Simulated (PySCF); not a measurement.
Someone meant to run CASSCF(8,7)/STO-3G (PySCF) on CH5BrOSi (SMILES CO[SiH2]Br), singlet, geometry from GFN2-xTB.

Input for PySCF:
```python
from pyscf import gto, scf, mcscf
import numpy

mol = gto.Mole()
mol.atom = '''
    Si    0.423838   -0.161784    1.078923
    Br    0.646064    0.214871   -1.091288
    O    -1.087347   -0.619520    1.377011
    C    -2.313783   -0.053068    1.024132
    H     1.164866   -1.348755    1.431810
    H     0.797690    1.102568    1.693684
    H    -2.495432    0.857306    1.599880
    H    -3.093894   -0.781422    1.245558
    H    -2.337718    0.189362   -0.041643
'''
mol.basis = 'sto-3g'
mol.charge = 0
mol.spin = 0
mol.verbose = 3
mol.build()

mf = scf.RHF(mol)
mf.kernel()
mc = mcscf.CASSCF(mf, 43, 8)
mc.fix_spin_(ss=0.0)
mc.kernel()
occ = numpy.linalg.eigvalsh(mc.fcisolver.make_rdm1(mc.ci, mc.ncas, mc.nelecas))[::-1]
ss = mc.fcisolver.spin_square(mc.ci, mc.ncas, mc.nelecas)[0]
print('natural occupations', occ.round(4), ' <S^2>', round(ss, 4))
```

What the program printed (banner, timings and long lists left out):

```
converged SCF energy = -2944.48622677779
Traceback (most recent call last):
  File "input.py", line 26, in <module>
  File "site-packages/pyscf/mcscf/mc1step.py", line 870, in kernel
  File "site-packages/pyscf/mcscf/casci.py", line 878, in check_sanity
AssertionError
```

Why isn't this the intended calculation, and what should change?

The active space reaches past the basis. The run stops with an error: `AssertionError`. Mend: 7 orbitals.
```diff
 mf.kernel()
-mc = mcscf.CASSCF(mf, 43, 8)
+mc = mcscf.CASSCF(mf, 7, 8)
 mc.fix_spin_(ss=0.0)
```
The mended run converges to -2944.53046 Eh.
